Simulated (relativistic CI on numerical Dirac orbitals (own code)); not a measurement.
Radial Dirac CI calculation of Ba12+.

Command:

```sh
python run_levels.py task.json out
```

Input:

```
atom Ba  Z=56  charge=12  electrons=44
nucleus A=138  rms_radius_fm=4.8378
hamiltonian dirac-coulomb  breit=on  qed=on  c_scale=1
orbitals kli  potential=per-configuration
slater_scale 1
correlation none
mixing on
grid step=0.0125 r_max=11.5
scf mixing=0.4 start=green max_iterations=150 tolerance=2e-08 node_fill=0.01
configurations
  [Kr] 4d8
  [Ar] 3d10 4s2 4p5 4d9
end
```

Output:

```
SCF 1: [Kr] 4d8
 iter      energy (Ha)   residual   last orbital (Ha)
    1     -8003.510785   4.56e+00    -20.91703
    2     -8073.312083   2.11e+00    -14.95397
    3     -8091.549912   2.00e-01    -10.95758
    4     -8091.654014   9.89e-02    -11.19039
    5     -8091.686547   1.60e-02    -10.99969
    6     -8091.688339   4.83e-04    -10.97085
    7     -8091.688327   4.36e-04    -10.96818
    8     -8091.688305   1.88e-06    -10.96895
    9     -8091.688305   3.47e-06    -10.96895
   10     -8091.688306   2.83e-08    -10.96894
   11     -8091.688306   8.17e-10    -10.96894
SCF 2: [Ar] 3d10 4s2 4p5 4d9
 iter      energy (Ha)   residual   last orbital (Ha)
    1     -7998.945605   4.58e+00    -20.91703
    2     -8069.450904   2.11e+00    -14.93074
    3     -8087.686568   2.03e-01    -10.94529
    4     -8087.797751   9.99e-02    -11.18535
    5     -8087.830266   1.71e-02    -10.99588
    6     -8087.832261   4.92e-04    -10.96442
    7     -8087.832245   4.64e-04    -10.96172
    8     -8087.832221   1.32e-06    -10.96252
    9     -8087.832221   3.82e-06    -10.96252
   10     -8087.832221   3.59e-08    -10.96251
   11     -8087.832221   1.35e-09    -10.96251
orbital energies (Ha): 3p3/2 -46.1066  3d3/2 -36.9218  3d5/2 -36.3396  4s -16.8373  4p1/2 -14.8912  4p3/2 -14.2951  4d3/2 -11.0773  4d5/2 -10.9689
configuration averages (Ha): Dirac-Coulomb, Breit, QED
  4p6 4d8                      -8091.688306    6.532751    4.360606
  4p5 4d9                      -8087.832221    6.522175    4.359896
levels: no., configuration, term, J, E (cm-1), weight
   1 4p6 4d8                3F   4                0.0  0.97
   2 4p6 4d8                1D   2            17217.7  0.45
   3 4p6 4d8                3F   3            19716.9  1.00
   4 4p6 4d8                3P   2            35048.1  0.54
   5 4p6 4d8                3P   0            42207.7  0.88
   6 4p6 4d8                3P   1            45745.1  1.00
   7 4p6 4d8                1G   4            51883.9  0.97
   8 4p6 4d8                1D   2            55881.5  0.54
   9 4p6 4d8                1S   0           111918.8  0.88
  10 4p5 4d9                3F*  4           775437.4  1.00
  11 4p5 4d9                1D*  2           796231.1  0.71
  12 4p5 4d9                3F*  3           817597.3  0.70
  13 4p5 4d9                3D*  2           843926.9  0.48
  14 4p5 4d9                3P*  1           847052.2  0.89
lowest total energy -8080.940456 Ha
end: converged
```

Against the reference input this run has: node fill of the KLI weights 0.01. The reference run ends at -8080.945069 Ha with Breit and QED terms.

Run time about 0.18 s of CPU on one thread of Neoverse-N1 (shared host).
